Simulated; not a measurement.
Tm4+, 65 electrons, occupied as [Xe] 4f10 5f1 (not the ground configuration). Method: Dirac Kohn-Sham, BP86, spin-unpolarised, spherical densities, finite nucleus; open shells are shared between the two j in proportion to 2j + 1; Fermi nuclear charge, rms radius 5.2256 fm; computed with a radial shooting solver on a logarithmic mesh with Libxc functionals.

Spin-orbit splittings of the eigenvalues, e(l+1/2) - e(l-1/2), with zeta = 2 splitting/(2l+1) and mean radii in bohr:

| shell | occ. | splitting (eV) | zeta (eV) | <r> j=l-1/2 | <r> j=l+1/2 |
|---|---|---|---|---|---|
| 2p | 6 | 980.3 | 653.6 | 0.07008 | 0.07747 |
| 3p | 6 | 206.9 | 137.9 | 0.2103 | 0.2242 |
| 3d | 10 | 45.19 | 18.08 | 0.1974 | 0.2016 |
| 4p | 6 | 47.27 | 31.51 | 0.5038 | 0.5349 |
| 4d | 10 | 8.700 | 3.480 | 0.5586 | 0.5694 |
| 4f | 10 | 1.426 | 0.4076 | 0.6785 | 0.6869 |
| 5p | 6 | 7.427 | 4.951 | 1.265 | 1.345 |
| 5d | 0 | 0.8748 | 0.3499 | 1.723 | 1.754 |
| 5f | 1 | 0.05187 | 0.01482 | 3.302 | 3.316 |
| 6p | 0 | 1.474 | 0.9829 | 2.932 | 3.073 |
| 6f | 0 | 0.02951 | 0.008432 | 6.090 | 6.111 |

Time and hardware: the run behind this needed 0.19 s (wall time) on one thread (processor not recorded).
